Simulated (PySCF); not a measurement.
Computed with PBE0/pcSseg-1 in PySCF (dipole) on a GFN2-xTB geometry, gas phase. One conformer each; commonest isotopes, rigid rotors.

Species:
1. `[CH3:1][CH2:2][C@@:3]1([O:4][SiH3:5])[CH2:6][O:7][SiH2:8][O:9]1` with C1–C2–C3–O4 -57°, C2–C3–O4–Si5 -96°, C2–C3–C6–O7 136°, C3–C6–O7–Si8 -11°, C6–O7–Si8–O9 2°, O7–Si8–O9–C3 10°
2. `FC(F)([Si@H]1C[Si@@H](C1)C)F`
3. `[CH3:1][O:2][C:3](=[O:4])[O:5][C@H:6]([SiH3:7])[SiH2:8][CH3:9]` with C1–O2–C3–O4 -1°, O2–C3–O5–C6 -178°, C3–O5–C6–Si7 -99°, O5–C6–Si8–C9 63°

Rotational constants (MHz) and dipole components (D):

```
set     A      B      C    μa    μb    μc
  P  2590  617.1  606.5  3.30  0.00  1.23
  Q  1477   1091  767.9  0.07  0.40  0.72
  R  1662  651.7  549.8  0.10  0.54  0.59
```

**Question.** Which set belongs to which species?

**Answer.** P = 2, Q = 1, R = 3.

- 1 (set Q): mass 164.0 u, 9 heavy atoms, longest extent 6.9 Å, C1, asymmetric top, Ia, Ib, Ic = 342.1, 463.2, 658.1 u·Å².
- 2 (set P): mass 170.0 u, 9 heavy atoms, longest extent 7.3 Å, Cs, near-prolate asymmetric top, Ia, Ib, Ic = 195.2, 819.0, 833.3 u·Å².
- 3 (set R): mass 164.0 u, 9 heavy atoms, longest extent 7.9 Å, C1, asymmetric top, Ia, Ib, Ic = 304.1, 775.5, 919.2 u·Å².

Each constant is 505379 MHz·u·Å² over a principal moment. Point groups hold within 0.08 Å; constants that symmetry makes equal can differ a little in the computed geometry, and forbidden dipole components can keep a residue. No structure here is proved a minimum.

Cost: 3 timed runs behind this (PBE0/pcSseg-1 NMR shielding; inputs of 18 to 21 atoms) took 71 s to 2.6 min of wall time each, on one thread of Intel Xeon Platinum 8488C or Intel Xeon at 2.5 GHz. The hosts were shared with other jobs.
